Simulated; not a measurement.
Yb III, 68 electrons, occupied as [Kr] 4d10 4f14 5s2 5p5 6p1 (not the ground configuration). Calculated with a radial shooting solver on a logarithmic mesh with Libxc functionals: scalar-relativistic Kohn-Sham, exchange-only r2SCAN, spin-polarised, spherical densities, finite nucleus; open shells are filled with parallel spins first (spin-orbit coupling, left out, can overturn this in heavy ions); meta-GGA in the generalised Kohn-Sham scheme; Fermi nuclear charge, rms radius 5.3108 fm.

Normalised radial functions P(r) = r R(r), r in bohr:

r           5p up   4f up
0.002117   0.0046  0.0000
0.002892   0.0077  0.0000
0.003951   0.0129  0.0000
0.005355   0.0213  0.0000
0.007315   0.0350  0.0000
0.009994   0.0564  0.0001
0.01354    0.0868  0.0002
0.0185     0.1289  0.0005
0.02528    0.1777  0.0016
0.03426    0.2179  0.0045
0.0468     0.2224  0.0127
0.06394    0.1497  0.0337
0.08666   -0.0150  0.0812
0.1184    -0.2274  0.1823
0.1617    -0.3235  0.3635
0.2192    -0.1445  0.6207
0.2995     0.2564  0.9143
0.4091     0.4892  1.1231
0.5544     0.2189  1.1374
0.7575    -0.4134  0.9623
1.035     -0.9034  0.6982
1.402     -0.9312  0.4478
1.916     -0.6031  0.2441
2.618     -0.2471  0.1100
3.547     -0.0633  0.0394
4.846     -0.0094  0.0104
6.621     -0.0006  0.0016
8.973     0.0000  0.0001
12.26     0.0000  0.0000

5p up: eigenvalue -48.936 eV, 3 radial nodes at r = 0.0847, 0.247, 0.623 bohr, <r> = 1.41 bohr, 90 % of the charge inside 2.06 bohr. 4f up: eigenvalue -23.294 eV, 0 radial nodes, <r> = 0.766 bohr, 90 % of the charge inside 1.34 bohr.

Time and hardware: the calculation behind this needed 0.37 s on one thread of Arm Neoverse N1. The host was shared with other jobs.
